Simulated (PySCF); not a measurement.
Cost against size for one kind of job: GIAO PBE0/pcSseg-1 NMR shielding, non-relativistic, gas phase in PySCF; work: shieldings, charges and field gradients. Hardware: one thread, Arm Neoverse V1 (aarch64), on a shared host. Other jobs ran on the host; a repeat could differ by tens of per cent or more. Peak memory is the resident size of the whole Python process, interpreter and libraries included.

```
       species (SMILES)  atoms  electrons  basis functions  SCF cycles  wall time  peak memory
     CO[CH2][GeH2][SeH]     13         94              173          12          ?            ?
        CC[AsH][SiH2]NC     18         84              193          11       32 s     0.80 GiB
C[SiH2][SiH2]NCC(F)(F)F     19         90              217          13          ?            ?
CCN[SiH2][SiH2]C(F)(F)F     19         90              217          13       46 s     0.97 GiB
   C=CC/C=C(/[SiH2]F)SC     20         86              222          14       50 s     0.93 GiB
 CSC(=C=S)C[SiH2]C(=O)O     18        100              231          15          ?            ?
```

Q: Estimate the withheld figures.

A: `CO[CH2][GeH2][SeH]`: 27 s, 0.77 GiB; `C[SiH2][SiH2]NCC(F)(F)F`: 47 s, 0.96 GiB; `CSC(=C=S)C[SiH2]C(=O)O`: 77 s, 1.1 GiB.

Q: Which species took longest, and how many times the shortest run?

A: `CSC(=C=S)C[SiH2]C(=O)O`, at 77 s: about 2.9 times the shortest (27 s).
